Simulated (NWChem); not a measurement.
```csv
,SMILES,formula,geometry optimised at
A,[Si](I)Br,"SiIBr, singlet",PBE-D3(BJ)/def2-SVP
B,O[SiH],"SiH2O, singlet",PBE-D3(BJ)/def2-SVP
C,S[Si](S)(O)Cl,SiH3S2OCl,PBE0/def2-SVP
D,C=C1C[Si@@H](F)O1,C3H5FOSi,PBE-D3(BJ)/def2-SVP
```

Q: Rank by lowest singlet excitation energy, lowest first, as NWChem gives it at PBE/def2-SVP, TDA; def2 core potentials past Kr. Flexible species stand in one conformer each, which need not be the lowest.

A: A (2.72 eV), B (3.37 eV), D (5.30 eV), C (6.07 eV)
